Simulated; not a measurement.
Task: Species: Cm+. Configuration: [Rn] 5f6.5 6d1 7s1 7p0.5 (fractional occupations, a model configuration). Calculated with a radial shooting solver on a logarithmic mesh with Libxc functionals: scalar-relativistic Kohn-Sham, LDA (Slater exchange, Perdew-Wang correlation), spin-polarised, spherical densities, finite nucleus; open shells are filled with parallel spins first (spin-orbit coupling, left out, can overturn this in heavy ions); Fermi nuclear charge, rms radius 5.8153 fm. Some entries of the table are withheld. Estimate them.

orbital  occ.  eigenvalue (hartree)  <r> (bohr)
1s up       1             -4726.653     0.01281
1s down     1             -4726.653     0.01281
2s up       1             -899.0103     0.05374
2s down     1             -899.0078     0.05374
2p up       3             -736.1482     0.05066
2p down     3             -736.1459     0.05066
3s up       1             -230.4956      0.1388
3s down     1             -230.4666      0.1388
3p up       3             -185.7297      0.1439
3p down     3             -185.6996      0.1439
3d up       5             -149.2338      0.1312
3d down     5             -149.2092      0.1312
4s up       1             -60.53549      0.2991
4s down     1             -60.51354      0.2991
4p up       3             -45.92732      0.3240
4p down     3             -45.90683      0.3240
4d up       5             -32.06261      0.3353
4d down     5             -32.04004      0.3352
4f up       7             -17.68416      0.3276
4f down     7             -17.65308      0.3274
5s up       1             -14.14314      0.6135
5s down     1             -14.04754      0.6122
5p up       3              -9.51727      0.6926
5p down     3              -9.39858      0.6908
5d up       5              -4.87725      0.8043
5d down     5              -4.73884      0.8022
6s up       1              -2.46331       1.333
6s down     1              -2.32928       1.342
6p up       3              -1.33326       1.650
6p down     3              -1.22400       1.670
5f up     6.5              -0.66568       1.188
5f down     0              -0.52522       1.212
7s up       1              -0.43378       3.365
6d up       1              -0.38021       2.620
7s down     0              -0.36895       3.489
6d down     0              -0.30493       2.733
7p up     0.5                   (1)       4.470
7p down     0                   (2)       4.843

Result: 
(1) 7p up eigenvalue (hartree): -0.24772
(2) 7p down eigenvalue (hartree): -0.20172

The run behind this took 0.34 s on one thread (processor not recorded).
